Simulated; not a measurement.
Hs V, configuration [Rn] 5f14 6d4. All-electron calculation, scalar-relativistic Kohn-Sham, r2SCAN, spin-polarised, spherical densities, finite nucleus; open shells are filled with parallel spins first (spin-orbit coupling, left out, can overturn this in heavy ions); meta-GGA in the generalised Kohn-Sham scheme; Fermi nuclear charge, rms radius 5.97 fm (estimated from 0.836 A^(1/3) + 0.57 fm). Program: a radial shooting solver on a logarithmic mesh with Libxc functionals.

X-ray form factor f0, the Fourier transform of the density (f0(0) = 104):

sin(theta)/lambda (1/angstrom)  f0 (electrons)
0.05                                   103.135
0.1                                    100.680
0.15                                    96.994
0.2                                     92.536
0.25                                    87.734
0.3                                     82.911
0.4                                     73.929
0.5                                     66.242
0.6                                     59.810
0.8                                     49.869
1                                       42.674
1.25                                    36.140
1.5                                     31.156
2                                       23.322

Time and hardware: the calculation behind this took 0.39 s (wall time) on one thread (processor not recorded).
